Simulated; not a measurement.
A nudged elastic band was laid between two geometries of CF3 + GeH4O (10 atoms, charge 0, multiplicity 2).

The calculation used UKS PBE/def2-SVP.

```
movable images  : 5
climbing image  : yes
spring          : 5.0 eV/Å²
optimiser       : quadratic models (default)
start path      : through a guess of the saddle point
force threshold : 0.05 eV/Å
iteration limit : 60
end points      : relaxed
```

Image 0:

```xyz
10
Properties=species:S:1:pos:R:3
Ge 0.019 -0.059 -0.260
H 0.138 0.000 1.300
H 1.414 -0.005 -0.922
H -0.884 1.112 -0.750
O -0.650 -1.648 -0.793
H -1.567 -1.758 -0.482
C 0.063 0.067 3.809
F -0.696 -0.971 4.145
F 1.282 -0.041 4.327
F -0.510 1.214 4.161
```

Image 6:

```xyz
10
Properties=species:S:1:pos:R:3
Ge 0.003 -0.074 -0.467
H 0.189 0.118 2.607
H 1.401 -0.070 -1.165
H -0.928 1.060 -1.044
O -0.669 -1.691 -0.928
H -1.627 -1.734 -0.742
C 0.092 0.086 3.720
F -0.639 -0.981 4.091
F 1.305 -0.002 4.293
F -0.517 1.199 4.168
```

**Question.** Which bonds break or form, and what moves?

**Answer.** Bonds broken: Ge1–H2. Bonds formed: H2–C7. CF3 + GeH4O becomes CHF3 + GeH3O.

**Question.** Give the energies along the band, and the barrier.

**Answer.** The run converged. The highest image is number 2 of 0 to 6, 0.1 kJ/mol above the first end and 99.2 kJ/mol above the last; the last end lies 99.1 kJ/mol below the first. The top lies less than 8 meV above the higher end, about what the thresholds resolve: that end is a shoulder or a very shallow well. A vibrational analysis at the climbing image gives no mode beyond 40i cm⁻¹: the surface is too flat there to confirm a saddle point.

```csv
image,path coordinate (Å),energy (kJ/mol),Ge1–H2 (Å),H2–C7 (Å)
0,0.00,0.0,1.57,2.51
1,0.23,0.1,1.57,2.37
2,0.45,0.1,1.58,2.21
3,0.98,-4.5,1.82,1.64
4,1.50,-92.5,2.43,1.14
5,2.02,-98.1,2.76,1.12
6,2.55,-99.1,3.09,1.12
```

**Question.** What is the geometry of the highest image?

**Answer.** 
```xyz
10
Properties=species:S:1:pos:R:3:forces:R:3
Ge 0.011 -0.062 -0.137 0.00 0.00 0.00
H 0.081 -0.040 1.438 0.00 0.00 0.00
H 1.428 0.007 -0.751 0.00 0.00 0.00
H -0.878 1.119 -0.631 0.00 0.00 0.00
O -0.637 -1.639 -0.730 0.00 0.01 0.00
H -1.567 -1.752 -0.460 0.00 0.00 0.00
C 0.058 0.056 3.645 0.00 0.00 0.00
F -0.686 -0.965 4.063 0.00 0.00 0.00
F 1.299 -0.032 4.115 0.00 0.00 0.00
F -0.498 1.218 3.981 0.00 0.00 0.00
```

The band took 17 iterations and about 18 core-minutes.

Run time: 4.7 min on 4 threads of Arm Neoverse N1, on a shared host, peak memory 0.21 GiB.
